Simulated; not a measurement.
Calculated with an electronic-structure code (gas phase, PBE0-D4/def2-TZVP geometries, no zero-point term in ΔE). CBS: MP2 limit from def2 TZ/QZ plus the TZ coupled-cluster correction, frozen cores. DFT in def2-TZVPP. B3LYP here is the variant with VWN-RPA as its local correlation; programs differ in this. For Ga outer-core shells are correlated without core-valence functions, which leaves a few kJ/mol of doubt a bond. Scalar relativity is left out up to krypton. Each species was taken in one conformer, which may not be the lowest.

Reaction (cleavage of the Si–Ga bond): `O[SiH2][Ga]1[CH2][S]1` + `CN[SiH2]F` → `CN([SiH2]O)[SiH2]F` + `[CH2]1[S][GaH]1`

```
             level  ΔE (eV)
             B3LYP    -0.35
CCSD(T)/def2-TZVPP    -0.53
```

(1) What does CCSD(T)/CBS give? (Best estimate.)

Largest T1 diagnostic among the species: 0.015.

Results:

(1) The program gave: -0.47 eV. The listed levels differ from it by 0.12, -0.06 eV.

From PBE to PBE0 (25 % exact exchange), in def2-TZVPP and without D4, ΔE moves by −0.09 eV. The D4 term adds −0.09 eV with B3LYP and −0.05 eV with PBE0; it sums over pairs of atoms, weighted by their polarisabilities, and B3LYP, whose exchange is more repulsive, gets the larger term.

CCSD(T)/CBS has its own doubt, a few kJ/mol and more with outer-core shells, so smaller differences from it don't rank the levels.

Wall-clock times of runs on species here: PBE0-D4/def2-TZVP vibrational analysis (4 runs), 57 s to 3.5 min each. They ran on 2 to 4 threads of AMD EPYC 7R13 or Arm Neoverse V2 (where recorded), plus one NVIDIA H100 GPU for one of the runs. Some shared hosts and GPUs; development build.
